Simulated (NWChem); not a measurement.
Species: BNH$_{6}$; SMILES of its parts B.N

```xyz
8

B      0.0000     0.0000     0.9258
H      1.1609     0.2125     1.2515
H     -0.7645     0.8992     1.2515
H     -0.3965    -1.1116     1.2515
N      0.0000     0.0000    -0.7099
H      0.6142    -0.7264    -1.0797
H      0.3220     0.8951    -1.0797
H     -0.9362    -0.1687    -1.0797
```
Atoms are numbered in this order, from 1.

All runs: NWChem. Pople sets run with spherical d functions. Structure relaxed at the PBE0/def2-SVP level. B3LYP is NWChem's, with the RPA form of VWN correlation. Vertical excitations in the gas phase; the lowest state need not have the same character in each row.

Among these, which level gives the lowest value of “lowest excitation, singlet (eV)”?
A) PBE/6-31G*, full TDDFT
B) PBE0/6-31G*, full TDDFT
C) CAM-B3LYP/6-31G*, full TDDFT
D) B3LYP/6-31G*, full TDDFT

A, PBE/6-31G*, full TDDFT. Values: PBE/6-31G*, full TDDFT 6.16; B3LYP/6-31G*, full TDDFT 6.87; PBE0/6-31G*, full TDDFT 7.25; CAM-B3LYP/6-31G*, full TDDFT 7.60
